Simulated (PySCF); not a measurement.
Bonds: Ga1-C2, Ga1-C4, Ga1-C11, Ga1-C18, C2-O3, C4-C5, C11-C12, C18-C19. C4 carries H6, H7; C5 carries H8, H9, H10; C11 carries H13, H14; C12 carries H15, H16, H17; C18 carries H20, H21; C19 carries H22, H23, H24.

Geometry: PBE0-D3(BJ)/def2-SVP; GIAO shifts from PySCF 2.14.0 with density-fitted response routines, gas phase, non-relativistic, averaged over equivalent atoms.

At B3LYP/pcSseg-1 (pcSseg-2 on Ga) (274 basis functions):
```csv
atoms,δ (ppm)
Ga1,519.7
C2,194.4
C5/C12/C19,16.2
C4/C11/C18,4.8
O3,423.1
H8/H9/H10/H15/H16/H17/H22/H23/H24,1.25
H6/H7/H13/H14/H20/H21,0.39
```

δ = σ(ref) − σ, references computed at the same level: 71Ga (1798.95 ppm) vs [Ga(H2O)6]3+; 13C (179.24 ppm) and 1H (31.38 ppm) vs TMS; 17O (334.04 ppm) against H2O.

Question: Estimate the result of repeating the calculation with PBE0/pcSseg-1 (pcSseg-2 on Ga).

Answer: 
```json
{"atoms": "Ga1", "δ at PBE0/pcSseg-1 (pcSseg-2 on Ga)": "504.3", "change": "-15.4"}
{"atoms": "C2", "δ at PBE0/pcSseg-1 (pcSseg-2 on Ga)": "195.9", "change": "+1.5"}
{"atoms": "C5/C12/C19", "δ at PBE0/pcSseg-1 (pcSseg-2 on Ga)": "15.3", "change": "-0.9"}
{"atoms": "C4/C11/C18", "δ at PBE0/pcSseg-1 (pcSseg-2 on Ga)": "3.0", "change": "-1.8"}
{"atoms": "O3", "δ at PBE0/pcSseg-1 (pcSseg-2 on Ga)": "421.8", "change": "-1.3"}
{"atoms": "H8/H9/H10/H15/H16/H17/H22/H23/H24", "δ at PBE0/pcSseg-1 (pcSseg-2 on Ga)": "1.21", "change": "-0.04"}
{"atoms": "H6/H7/H13/H14/H20/H21", "δ at PBE0/pcSseg-1 (pcSseg-2 on Ga)": "0.34", "change": "-0.05"}
```

δ = σ(ref) − σ, references computed at the same level: [Ga(H2O)6]3+ for 71Ga (1817.03 ppm); 13C (184.41 ppm), 1H (31.27 ppm) against TMS; 17O (334.56 ppm) against H2O.

The largest change is at Ga1 (Ga bonded to 4 C). Cost: 274 basis functions. The order of the carbon signals is the same at both levels.

Relativistic effects, spin–orbit coupling among them, are left out; they matter for Ga and for the light atoms bonded to it. Unscaled 17O shifts of doubly bonded oxygen tend to come out too high, by tens of ppm or more. Experimental scales use liquid or dissolved standards, which lie at an offset from isolated H2O (liquid H2O: subtract about 36 ppm).

Wall times with 24 atoms in the input: B3LYP/pcSseg-1 Ga:pcSseg-2 NMR shielding, 53 s; PBE0/pcSseg-1 Ga:pcSseg-2 NMR shielding, 74 s. They ran on 2 threads of Intel Xeon Platinum 8259CL. Each time covers all that its run computed. The hosts were shared with other jobs.
